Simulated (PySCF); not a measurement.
C3H6AlCl2N (SMILES CC#N.[CH3][Al]([Cl])[Cl]), singlet, at a GFN2-xTB geometry (such geometries of metal compounds can be far from the true shape), with bond 6-4 at 2.4 times its length; CASSCF(6,6)/STO-3G (PySCF).

PySCF was given this input:
```python
from pyscf import gto, scf, mcscf
import numpy

mol = gto.M(
    atom='''
Al    0.40392109   -0.77169762   -0.15282462
Cl    1.57509621    0.40117619   -1.37931327
Cl    0.82561230   -0.64075603    1.86115191
C    -0.37703854   -2.45192452   -0.87499106
H    -0.79703680   -2.31521385   -1.87401777
H    -2.30306494   -3.38050859    0.64174997
H     0.35120726   -3.26270408   -0.96445009
C    -2.47755627    2.68582896    0.28195963
C    -1.78511213    1.46430355    0.05497070
N    -1.23511609    0.47639425   -0.13113934
H    -3.53666936    2.55959658    0.05802902
H    -2.05891354    3.46079771   -0.36032182
H    -2.35800286    2.97727699    1.32557894
''',
    basis='sto-3g',
    verbose=4,
)

mf = scf.RHF(mol)
mf.kernel()
mc = mcscf.CASSCF(mf, 6, 6)
mc.fix_spin_(ss=0.0)
mc = mc.newton()
mc.kernel()
occ = numpy.linalg.eigvalsh(mc.fcisolver.make_rdm1(mc.ci, mc.ncas, mc.nelecas))[::-1]
ss = mc.fcisolver.spin_square(mc.ci, mc.ncas, mc.nelecas)[0]
print('natural occupations', occ.round(4), ' <S^2>', round(ss, 4))
```

The log (banner, timings and long lists left out):

```
PySCF version 2.14.0

[INPUT] verbose = 4
[INPUT] num. atoms = 13
[INPUT] num. electrons = 78
[INPUT] charge = 0
[INPUT] spin (= nelec alpha-beta = 2S) = 0
[INPUT] symmetry False subgroup None
[INPUT] Mole.unit = angstrom
[INPUT] Symbol           X                Y                Z      unit          X                Y                Z       unit  Magmom
[...]
nuclear repulsion = 470.472678237655
number of shells = 33
number of NR pGTOs = 159
number of NR cGTOs = 53
basis = sto-3g
ecp = {}

******** <class 'pyscf.scf.hf.RHF'> ********
method = RHF
initial guess = minao
damping factor = 0
level_shift factor = 0
DIIS = <class 'pyscf.scf.diis.CDIIS'>
diis_start_cycle = 1
diis_space = 8
diis_damp = 0
SCF conv_tol = 1e-09
SCF conv_tol_grad = None
SCF max_cycles = 50
direct_scf = True
direct_scf_tol = 1e-13
Set gradient conv threshold to 3.16228e-05
Initial guess from minao.
init E= -1317.50755463663
[...]
cycle= 1 E= -1317.36045011469  delta_E= 0.147  |g|= 0.594  |ddm|= 4.37
[...]
cycle= 2 E= -1317.436285129  delta_E= -0.0758  |g|= 0.496  |ddm|= 1.18
[...]
cycle= 3 E= -1317.49563056774  delta_E= -0.0593  |g|= 0.0609  |ddm|= 0.507
[...]
cycle= 4 E= -1317.49758301931  delta_E= -0.00195  |g|= 0.0225  |ddm|= 0.141
[...]
cycle= 5 E= -1317.49772098536  delta_E= -0.000138  |g|= 0.0149  |ddm|= 0.0568
[...]
cycle= 6 E= -1317.49782180542  delta_E= -0.000101  |g|= 0.00259  |ddm|= 0.0261
[...]
cycle= 7 E= -1317.49782723049  delta_E= -5.43e-06  |g|= 0.000696  |ddm|= 0.00701
[...]
cycle= 8 E= -1317.49782808036  delta_E= -8.5e-07  |g|= 0.000255  |ddm|= 0.00285
[...]
cycle= 9 E= -1317.49782819964  delta_E= -1.19e-07  |g|= 7.04e-05  |ddm|= 0.00121
[...]
cycle= 10 E= -1317.49782820583  delta_E= -6.19e-09  |g|= 1.44e-05  |ddm|= 0.000307
[...]
cycle= 11 E= -1317.49782820602  delta_E= -1.88e-10  |g|= 5.36e-06  |ddm|= 4.13e-05
[...]
Extra cycle  E= -1317.49782820605  delta_E= -3.27e-11  |g|= 3.56e-06  |ddm|= 1.05e-05
converged SCF energy = -1317.49782820605

******** <class 'pyscf.mcscf.newton_casscf.CASSCF'> ********
CAS (3e+3e, 6o), ncore = 36, nvir = 11
max_cycle_macro = 50
max_cycle_micro = 10
conv_tol = 1e-07
conv_tol_grad = None
orbital rotation max_stepsize = 0.03
augmented hessian ah_max_cycle = 30
augmented hessian ah_conv_tol = 1e-12
augmented hessian ah_linear dependence = 1e-14
augmented hessian ah_level shift = 1e-08
augmented hessian ah_start_tol = 500
augmented hessian ah_start_cycle = 3
augmented hessian ah_grad_trust_region = 3
kf_trust_region = 3
kf_interval = 5
natorb = False
canonicalization = True
internal_rotation = False
******** <class 'pyscf.fci.addons.SpinPenaltyFCISolver'> ********
max. cycles = 50
conv_tol = 1e-08
davidson only = True
linear dependence = 1e-12
level shift = 0.001
max iter space = 12
nroots = 1
pspace_size = 400
spin = None

WARN: SO-CASSCF (Second order CASSCF) is an experimental feature. Its performance is bad for large systems.

CASCI E = -1317.666735394  dE = -1317.6667  S^2 = 0.0000000
Set conv_tol_grad to 0.000316228
macro 1 (15 JK  10 micro), CASSCF E = -1317.67630871096  dE = -0.009573  |grad|=0.0381  S^2 = 0.0000000
macro 2 (20 JK  15 micro), CASSCF E = -1317.67846333311  dE = -0.002155  |grad|=0.0548  S^2 = 0.0000000
macro 3 (19 JK  14 micro), CASSCF E = -1317.68852952608  dE = -0.01007  |grad|=0.0292  S^2 = 0.0000000
macro 4 (11 JK  7 micro), CASSCF E = -1317.69164201822  dE = -0.003112  |grad|=0.012  S^2 = 0.0000000
macro 5 (23 JK  18 micro), CASSCF E = -1317.6925393616  dE = -0.0008973  |grad|=0.0145  S^2 = 0.0000000
macro 6 (10 JK  6 micro), CASSCF E = -1317.69292076114  dE = -0.0003814  |grad|=0.00613  S^2 = 0.0000000
macro 7 (10 JK  6 micro), CASSCF E = -1317.69367596636  dE = -0.0007552  |grad|=0.00586  S^2 = 0.0000000
macro 8 (10 JK  6 micro), CASSCF E = -1317.69506714829  dE = -0.001391  |grad|=0.00775  S^2 = 0.0000000
macro 9 (10 JK  6 micro), CASSCF E = -1317.69694181533  dE = -0.001875  |grad|=0.00849  S^2 = 0.0000000
macro 10 (9 JK  5 micro), CASSCF E = -1317.69778037978  dE = -0.0008386  |grad|=0.00333  S^2 = 0.0000000
macro 11 (15 JK  9 micro), CASSCF E = -1317.69781902216  dE = -3.864e-05  |grad|=0.000411  S^2 = 0.0000000
macro 12 (14 JK  9 micro), CASSCF E = -1317.69782012123  dE = -1.099e-06  |grad|=5.04e-05  S^2 = 0.0000000
macro 13 (5 JK  2 micro), CASSCF E = -1317.69782013529  dE = -1.406e-08  |grad|=4.22e-05  S^2 = 0.0000000
newton CASSCF converged in 13 macro (32 KF 139 Hx) steps
CASSCF canonicalization
Density matrix diagonal elements [1.98421453 1.97455059 1.31547028 0.69016706 0.02224619 0.01335135]
CASSCF energy = -1317.69782013529
CASCI E = -1317.69782013529  E(CI) = -6.67080789797728  S^2 = 0.0000000
natural occupations [1.9916 1.9749 1.3112 0.6885 0.026  0.0077]  <S^2> 0.0
```
